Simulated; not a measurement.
Reactions of `CCB(F)Br`.

Gas-phase electronic energies from the program, PBE0-D4/def2-TZVP geometries. CBS: MP2 limit from def2 TZ/QZ plus the TZ coupled-cluster correction, frozen cores. This one scheme is used for every species, atoms too. DFT in def2-TZVPP. No spin–orbit coupling; open shells (•) take unrestricted orbitals. Spin–orbit coupling would lower the free atoms: a little for B, C, F; clearly for Br. Bonds to Br, Ti are less sure, by a few kJ/mol each and by 10 to 20 or more in all where they break to atoms, as the def2 sets lack core-valence functions. Scalar relativity is left out up to krypton. One conformer a species, not always the lowest.

```
                                                                   reaction  PBE-D4 (kcal/mol)  B2PLYP (kcal/mol)  CCSD/CBS(def2) (kcal/mol)  CCSD(T)/CBS(def2) (kcal/mol)
                                    `CCB(F)Br` + `C=N` → `C=NB(F)Br` + `CC`              -17.5              -17.2                      -14.8                         -14.8
                                `CCB(F)Br` + `OC(O)F` → `CCOC(O)F` + `FBBr`               19.8               19.2                       20.3                          20.1
                                     `CCB(F)Br` + CH₃OH → `COB(F)Br` + `CC`              -30.5              -32.6                      -31.1                         -31.1
`CCB(F)Br` + `[CH3][Ti]([F])([F])[F]` → `CCB(C)F` + `[F][Ti]([F])([F])[Br]`              -22.4              -23.1                      -17.3                         -19.2
                                   `CCB(F)Br` → B• + Br• + 2 C• + F• + 5 H•              966.2              937.7                      932.7                         945.2
                            `CCB(F)Br` + `C=C(F)F` → `CCB(F)F` + `C=C(F)Br`              -15.3              -17.4                      -17.2                         -17.3
                                     `CCB(F)Br` + `C=C` → `C=CB(F)CC` + HBr               15.4               15.6                       15.7                          15.8
                    `CCB(F)Br` + `C=C[SiH2]Cl` → `C=CB(F)CC` + `Cl[SiH2]Br`               -4.7               -5.1                       -5.5                          -5.2
                                               `CCB(F)Br` → `CC[B]Br`• + F•              170.1              167.7                      168.0                         170.6
                    `CCB(F)Br` + `CO[SiH](O)S` → `CCB(O)Br` + `CO[SiH](F)S`               -6.6               -6.8                       -7.3                          -7.3
```

Largest T1 diagnostic: 0.022, for `[CH3][Ti]([F])([F])[F]`.

Wall times of runs on species here (2 to 14 atoms): PBE-D4/def2-TZVPP single point (24 runs), 0.55 to 3.6 s each on 2 to 4 threads, plus one NVIDIA H100 GPU for one of the runs; PBE0-D4/def2-TZVPP single point (24 runs), 0.5 to 4.6 s each on 2 to 4 threads, plus one NVIDIA H100 GPU for one of the runs; PBE0-D4/def2-TZVP relaxation (24 runs), 2.5 s to 2.5 min each on 2 to 4 threads, plus one NVIDIA H100 GPU for one of the runs; PBE0-D4/def2-TZVP vibrational analysis (20 runs), 3.5 s to 2.8 min each on 2 to 4 threads; CCSD(T)/def2-TZVPP single point (24 runs), 0.89 s to 19 min each on 2 to 4 threads, plus one NVIDIA H100 GPU for 2 of the runs. They ran on various AMD EPYC, Arm Neoverse and Intel Xeon processors (where recorded). Some hosts and some GPUs were shared with other jobs. The program was a development build.
